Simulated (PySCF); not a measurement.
Isomers of C4H6F2O2Si.

All values: CAM-B3LYP/def2-SVPD (PySCF) at GFN2-xTB geometries, gas phase, one conformer each. Core orbitals are frozen in the response; Δα² is half the sum of the squared differences of the principal polarisabilities.

(1) Rank by HOMO–LUMO gap, lowest first.
A. `[O:1]=[CH:2][C@@H:3]1[O:4][CH2:5][C@@H:6]([F:7])[Si@H:8]1[F:9]` with O1–C2–C3–O4 -169°, C2–C3–O4–C5 -160°, C3–O4–C5–C6 51°, O4–C5–C6–F7 -157°, C5–C6–Si8–F9 -100°
B. `[O:1]=[CH:2][O:3][C@@:4]1([F:5])[SiH2:6][CH2:7][C@@H:8]1[F:9]` with O1–C2–O3–C4 -5°, C2–O3–C4–F5 -98°, O3–C4–Si6–C7 138°, C4–Si6–C7–C8 -17°, Si6–C7–C8–F9 143°, O3–C4–C8–C7 -144°
C. `[F:1][CH:2]([F:3])[C:4]1=[CH:5][O:6][SiH2:7][CH2:8][O:9]1` with F1–C2–C4–C5 -67°, C4–C5–O6–Si7 4°, C5–O6–Si7–C8 -24°, O6–Si7–C8–O9 44°, Si7–C8–O9–C4 -47°
D. `[O:1]=[CH:2]/[C:3](=[CH:4]\[O:5][SiH3:6])[CH:7]([F:8])[F:9]` with O1–C2–C3–C4 0°, C3–C4–O5–Si6 -1°, C2–C3–C7–F8 -124°
E. `[CH2:1]=[C:2]1[O:3][SiH2:4][C@@H:5]([CH:6]([F:7])[F:8])[O:9]1` with Si4–C5–C6–F7 37°
F. `[O:1]=[C:2]([OH:3])/[CH:4]=[C:5](/[F:6])[CH2:7][SiH2:8][F:9]` with O1–C2–O3–H 0°, O1–C2–C4–C5 6°, C4–C5–C7–Si8 -87°, C5–C7–Si8–F9 -171°

(2) Rank by dipole moment, highest first.
A. `[O:1]=[CH:2][C@@:3]1([F:4])[CH2:5][O:6][SiH2:7][C@H:8]1[F:9]` with O1–C2–C3–F4 173°, C2–C3–C5–O6 81°, C3–C5–O6–Si7 17°, C5–O6–Si7–C8 5°, O6–Si7–C8–F9 -145°
B. `[F:1][CH:2]([F:3])[C:4]1=[CH:5][O:6][SiH2:7][CH2:8][O:9]1` with F1–C2–C4–C5 -67°, C4–C5–O6–Si7 4°, C5–O6–Si7–C8 -24°, O6–Si7–C8–O9 44°, Si7–C8–O9–C4 -47°
C. `[O:1]=[CH:2]/[C:3](=[CH:4]/[O:5][SiH3:6])[CH:7]([F:8])[F:9]` with O1–C2–C3–C4 0°, C3–C4–O5–Si6 180°, C2–C3–C7–F8 -59°
D. `[O:1]=[CH:2][C@@H:3]1[O:4][CH2:5][C@H:6]([F:7])[Si@@H:8]1[F:9]` with O1–C2–C3–O4 -165°, C2–C3–O4–C5 -163°, C3–O4–C5–C6 49°, O4–C5–C6–F7 92°, C5–C6–Si8–F9 115°
E. `[O:1]=[CH:2][O:3][C@@:4]1([F:5])[SiH2:6][CH2:7][C@@H:8]1[F:9]` with O1–C2–O3–C4 -5°, C2–O3–C4–F5 -98°, O3–C4–Si6–C7 138°, C4–Si6–C7–C8 -17°, Si6–C7–C8–F9 143°, O3–C4–C8–C7 -144°
F. `[O:1]=[C:2]1[CH2:3][O:4][C@@H:5]([SiH2:6][F:7])[C@@H:8]1[F:9]` with O4–C5–Si6–F7 67°, O1–C2–C3–O4 -177°, C2–C3–O4–C5 -18°, C3–O4–C5–Si6 -97°, O4–C5–C8–F9 95°

## Answers

(1) D (7.84 eV), E (8.25 eV), C (8.57 eV), F (8.72 eV), A (9.13 eV), B (9.71 eV).

(2) C (5.08 D), D (4.21 D), B (3.47 D), F (3.32 D), E (2.63 D), A (1.80 D).

All values together:

| SMILES | μ (D) | HOMO (eV) | LUMO (eV) | α (Å³) | Δα (Å³) |
| --- | --- | --- | --- | --- | --- |
| O=CO[C@@]1(F)[SiH2]C[C@@H]1F | 2.63 | -9.41 | 0.31 | 11.38 | 2.75 |
| O=C/C(=C\O[SiH3])C(F)F | 0.79 | -9.14 | -1.30 | 12.20 | 5.15 |
| O=C/C(=C/O[SiH3])C(F)F | 5.08 | -9.10 | -0.85 | 12.58 | 6.26 |
| O=C[C@@H]1OC[C@H](F)[Si@@H]1F | 4.21 | -9.23 | -0.17 | 11.27 | 3.04 |
| O=C[C@@]1(F)CO[SiH2][C@H]1F | 1.80 | -9.55 | -0.39 | 10.89 | 2.04 |
| FC(F)C1=CO[SiH2]CO1 | 3.47 | -7.93 | 0.64 | 11.46 | 3.54 |
| O=C[C@@H]1OC[C@@H](F)[Si@H]1F | 2.87 | -9.33 | -0.20 | 11.23 | 3.22 |
| COC1=C[C@@H](F)[Si@@H](F)O1 | 3.28 | -8.03 | 0.57 | 11.36 | 4.30 |
| CC([SiH2]OC=O)=C(F)F | 1.77 | -9.03 | 0.57 | 11.71 | 4.06 |
| C=C1O[SiH2][C@@H](C(F)F)O1 | 1.85 | -7.82 | 0.43 | 11.76 | 4.41 |
| O=C(O)/C=C(/F)C[SiH2]F | 1.75 | -9.21 | -0.50 | 12.11 | 5.31 |
| O=C1CO[C@@H]([SiH2]F)[C@@H]1F | 3.32 | -9.05 | -0.59 | 11.06 | 2.36 |

Conformers: `[O:1]=[CH:2][O:3][C@@:4]1([F:5])[SiH2:6][CH2:7][C@@H:8]1[F:9]` with O1–C2–O3–C4 -5°, C2–O3–C4–F5 -98°, O3–C4–Si6–C7 138°, C4–Si6–C7–C8 -17°, Si6–C7–C8–F9 143°, O3–C4–C8–C7 -144°; `[O:1]=[CH:2]/[C:3](=[CH:4]\[O:5][SiH3:6])[CH:7]([F:8])[F:9]` with O1–C2–C3–C4 0°, C3–C4–O5–Si6 -1°, C2–C3–C7–F8 -124°; `[O:1]=[CH:2]/[C:3](=[CH:4]/[O:5][SiH3:6])[CH:7]([F:8])[F:9]` with O1–C2–C3–C4 0°, C3–C4–O5–Si6 180°, C2–C3–C7–F8 -59°; `[O:1]=[CH:2][C@@H:3]1[O:4][CH2:5][C@H:6]([F:7])[Si@@H:8]1[F:9]` with O1–C2–C3–O4 -165°, C2–C3–O4–C5 -163°, C3–O4–C5–C6 49°, O4–C5–C6–F7 92°, C5–C6–Si8–F9 115°; `[O:1]=[CH:2][C@@:3]1([F:4])[CH2:5][O:6][SiH2:7][C@H:8]1[F:9]` with O1–C2–C3–F4 173°, C2–C3–C5–O6 81°, C3–C5–O6–Si7 17°, C5–O6–Si7–C8 5°, O6–Si7–C8–F9 -145°; `[F:1][CH:2]([F:3])[C:4]1=[CH:5][O:6][SiH2:7][CH2:8][O:9]1` with F1–C2–C4–C5 -67°, C4–C5–O6–Si7 4°, C5–O6–Si7–C8 -24°, O6–Si7–C8–O9 44°, Si7–C8–O9–C4 -47°; `[O:1]=[CH:2][C@@H:3]1[O:4][CH2:5][C@@H:6]([F:7])[Si@H:8]1[F:9]` with O1–C2–C3–O4 -169°, C2–C3–O4–C5 -160°, C3–O4–C5–C6 51°, O4–C5–C6–F7 -157°, C5–C6–Si8–F9 -100°; `[CH3:1][O:2][C:3]1=[CH:4][C@@H:5]([F:6])[Si@@H:7]([F:8])[O:9]1` with C1–O2–C3–C4 -178°; `[CH3:1][C:2]([SiH2:3][O:4][CH:5]=[O:6])=[C:7]([F:8])[F:9]` with C1–C2–Si3–O4 17°, C2–Si3–O4–C5 -74°, Si3–O4–C5–O6 1°; `[CH2:1]=[C:2]1[O:3][SiH2:4][C@@H:5]([CH:6]([F:7])[F:8])[O:9]1` with Si4–C5–C6–F7 37°; `[O:1]=[C:2]([OH:3])/[CH:4]=[C:5](/[F:6])[CH2:7][SiH2:8][F:9]` with O1–C2–O3–H 0°, O1–C2–C4–C5 6°, C4–C5–C7–Si8 -87°, C5–C7–Si8–F9 -171°; `[O:1]=[C:2]1[CH2:3][O:4][C@@H:5]([SiH2:6][F:7])[C@@H:8]1[F:9]` with O4–C5–Si6–F7 67°, O1–C2–C3–O4 -177°, C2–C3–O4–C5 -18°, C3–O4–C5–Si6 -97°, O4–C5–C8–F9 95°.

Run times: 12 timed runs behind this (TDDFT CAM-B3LYP/def2-SVPD; inputs of 15 atoms) needed 1.8 to 2.3 min of wall time each (median 2.3 min), on one thread of Arm Neoverse N1 (where recorded). Some hosts were shared with other jobs.
